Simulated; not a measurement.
CsF, charge +1, quartet, at the geometry of the source list (a state made from the parent by changing its charge; the spin is typed, not shown lowest) (core potentials on Cs).

The program was given this input:
Input:
```yaml
crystal:
  periodic: [false, false, false]
  atoms:
    - {symbol: Cs, position_ang: [-0.62190000, -0.51290000, -0.84010000]}
    - {symbol: F, position_ang: [0.62190000, 0.51290000, 0.84010000]}
basis:
  gaussian:
    orbitals: def2-SVP
hamiltonian:
  xc: pbe0
total_charge: 1
magnetization: {spin_polarized: false, initial_magnetization: 3}
```

Give the number of basis functions at the level PBE0/def2-SVP run with an electronic-structure code.

38

Estimate the total energy that PBE0/def2-SVP returns for this input.

-119.0826 Eh
